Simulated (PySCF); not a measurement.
Choosing a molecule for a target property.

All species are isolated and taken at one optimised geometry, non-relativistic unless stated; the electronic structure was computed with PySCF and density fitting.

Dipoles, sizes and rotational constants follow the conformer. The torsions of the flexible species, by atom-mapped SMILES:
- `[SiH3:1][CH2:2][c:3]1[cH:4][cH:5][cH:6][c:7]([O:8][SiH3:9])[cH:10]1`: Si1–C2–C3–C4 -88°, C6–C7–O8–Si9 -4°
- `[CH3:1][CH2:2][C:3]([F:4])([CH2:5][CH3:6])[CH2:7][CH3:8]`: C1–C2–C3–F4 -62°, C2–C3–C5–C6 178°, C2–C3–C7–C8 64°
- `[CH3:1][CH2:2][CH2:3][PH:4][c:5]1[cH:6][cH:7][cH:8][n:9][cH:10]1`: C1–C2–C3–P4 63°, C2–C3–P4–C5 166°, C3–P4–C5–C6 82°
- `[CH3:1][CH2:2][C@@H:3]([CH3:4])[P@@H:5](=[O:6])[CH:7]([CH3:8])[CH3:9]`: C1–C2–C3–C4 -63°, C2–C3–P5–O6 43°, C3–P5–C7–C8 170°
- `[CH3:1][c:2]1[cH:3][p:4][cH:5][cH:6][c:7]1[N:8]([CH3:9])[CH3:10]`: C6–C7–N8–C9 -112°
- `[CH3:1][CH2:2][c:3]1[cH:4][n:5]([CH:6]2[CH2:7][CH2:8]2)[cH:9][p:10]1`: C1–C2–C3–C4 99°, C4–N5–C6–C7 -127°
- `[CH3:1][O:2][CH2:3][P:4]([CH3:5])[CH2:6][CH:7]([CH3:8])[CH3:9]`: C1–O2–C3–P4 179°, O2–C3–P4–C5 52°, C3–P4–C6–C7 -77°, P4–C6–C7–C8 174°

Question: Wanted: smallest rotational constant between 0.45 GHz and 0.6 GHz (GFN2-xTB) and dipole moment below 3.5 D (PBE0/pcSseg-1), at GFN2-xTB geometries. Which candidate meets both?
A. `CC1=C(N(C)C)C=CP=C1`
B. `CCC(F)(CC)CC`
C. `CC[C@@H](C)[P@@H](=O)C(C)C`
D. `CCCPc1cccnc1`
E. `c1(cccc(C[SiH3])c1)O[SiH3]`

Answer: D. Computed values:
```csv
species,smallest rotational constant,dipole moment
c1(cccc(C[SiH3])c1)O[SiH3],0.397 GHz,0.62 D
CCCPc1cccnc1,0.507 GHz,2.18 D
CC1=C(N(C)C)C=CP=C1,0.650 GHz,3.19 D
CC[C@@H](C)[P@@H](=O)C(C)C,0.774 GHz,3.72 D
CCC(F)(CC)CC,1.246 GHz,1.76 D
```

Question: Wanted: HOMO–LUMO gap below 6.2 eV (PBE0/pcSseg-1) and HOMO energy below -6.7 eV (PBE0/pcSseg-1), at GFN2-xTB geometries. Which candidate meets both?
A. `CC[C@@H](C)[P@@H](=O)C(C)C`
B. `CCCPC1=CC=CN=C1`
C. `c1c(cc(O[SiH3])cc1)C[SiH3]`
D. `CCC(F)(CC)CC`
E. `Cc1cpccc1N(C)C`
F. `COCP(C)CC(C)C`
G. `CCc1cn(C2CC2)cp1`

Answer: B. Computed values:
| species | HOMO–LUMO gap | HOMO energy |
| --- | --- | --- |
| Cc1cpccc1N(C)C | 4.88 eV | -5.96 eV |
| CCCPC1=CC=CN=C1 | 5.91 eV | -6.81 eV |
| CCc1cn(C2CC2)cp1 | 6.08 eV | -6.19 eV |
| c1c(cc(O[SiH3])cc1)C[SiH3] | 6.37 eV | -6.61 eV |
| COCP(C)CC(C)C | 7.64 eV | -6.46 eV |
| CC[C@@H](C)[P@@H](=O)C(C)C | 8.42 eV | -7.40 eV |
| CCC(F)(CC)CC | 9.88 eV | -8.60 eV |

Timing: 7 timed runs behind this (PBE0/pcSseg-1 NMR shielding; inputs of 22 to 26 atoms) took 36 s to 2.5 min of wall time each (median 61 s), on one thread of Arm Neoverse N1 or Arm Neoverse V1 (where recorded). Some hosts were shared, so the times are rough.
